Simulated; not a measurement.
Polarisabilities and homonuclear dispersion coefficients (atomic units). Level of theory: scalar-relativistic Kohn-Sham, LDA (Slater exchange, VWN5 correlation), spin-polarised, spherical densities, finite nucleus; open shells are filled with parallel spins first (spin-orbit coupling, left out, can overturn this in heavy ions); Fermi nuclear charge, rms radius of each element as measured or else 0.836 A^(1/3) + 0.57 fm (a radial shooting solver on a logarithmic mesh with Libxc functionals). Response by self-consistent Sternheimer equations with the Hartree and adiabatic LDA kernel, the relativistic mass of each level held fixed and spin-orbit coupling left out. For heavy and open-shell atoms this level of theory can miss by tens of per cent. "Uncoupled" leaves out the induced potential. Quadrupole and octupole values are given only where no p, d or f shell is open.

species,configuration,alpha1 (bohr^3),"alpha1, uncoupled",alpha2 (bohr^5),alpha3 (bohr^7),C6,C8,recommended alpha1
Al+,[Ne] 3s2,23.31,40.04,125.1,1071,115.9,3793,-
Db3+,[Rn] 5f14 6d2,10.30,16.27,-,-,66.35,-,-
Ar,[Ar],12.02,17.99,61.46,692.1,70.62,1903,11.083 +/- 0.007
Hf+,[Xe] 4f14 5d1 6s2,48.96,90.95,-,-,480.6,-,-
U,[Rn] 5f3 6d1 7s2,145.7,294.3,-,-,-,-,129 +/- 17
Ne,[Ne],3.055,3.488,9.678,65.28,7.403,114.8,2.6611 +/- 3e-05
Pr2+,[Xe] 4f3,15.73,43.39,-,-,71.07,-,-
Pa2+,[Rn] 5f2 6d1,23.57,38.58,-,-,172.3,-,-
Ca2+,[Ar],3.344,5.254,7.472,35.30,11.09,141.7,-

Recommended values: Schwerdtfeger and Nagle, table of static dipole polarisabilities (2023 update), measured or computed.

Timing: 9 timed runs behind this took 0.28 to 2.9 s of wall time each (median 1.5 s), on one thread (processor not recorded).
